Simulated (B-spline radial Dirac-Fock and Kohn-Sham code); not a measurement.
**Form factor and incoherent scattering function of Sb²⁷⁺**

System: antimony as Sb²⁷⁺, [Ar] 3d6.

Calculated with a radial B-spline solver, using configuration-average Dirac-Fock orbitals. f₀ is the Fourier transform of the spherical electron density, S the Waller-Hartree incoherent function, and s = sin θ/λ. The electron scattering factor follows from the Mott-Bethe formula f_e = 0.023934 Å⁻¹·(Z − f₀)/s².

```tsv
s (Å⁻¹)	f₀	S	f_e (Å)
0	24.000	0.000	–
0.09	23.907	0.084	80.055
0.11	23.861	0.125	53.681
0.13	23.807	0.174	38.512
0.16	23.708	0.263	25.516
0.19	23.590	0.369	18.173
0.23	23.402	0.537	12.486
0.28	23.121	0.786	8.511
0.33	22.792	1.078	6.200
0.4	22.256	1.549	4.300
0.49	21.451	2.248	2.946
0.59	20.433	3.119	2.102
0.71	19.087	4.249	1.515
0.86	17.301	5.717	1.091
1.04	15.151	7.448	0.793
1.26	12.719	9.394	0.577
1.52	10.332	11.364	0.421
1.84	8.211	13.309	0.302
2.23	6.624	15.123	0.214
2.69	5.567	16.741	0.150
3.25	4.714	18.248	0.105
3.93	3.811	19.622	0.073
4.75	2.865	20.778	0.051
```

f₀ starts at the number of electrons, 24, and has fallen to half at s ≈ 1.34 Å⁻¹. The sum of ⟨r²⟩ over the electrons is 1.562 bohr². For an ion f_e diverges as s goes to zero, because of the net charge.
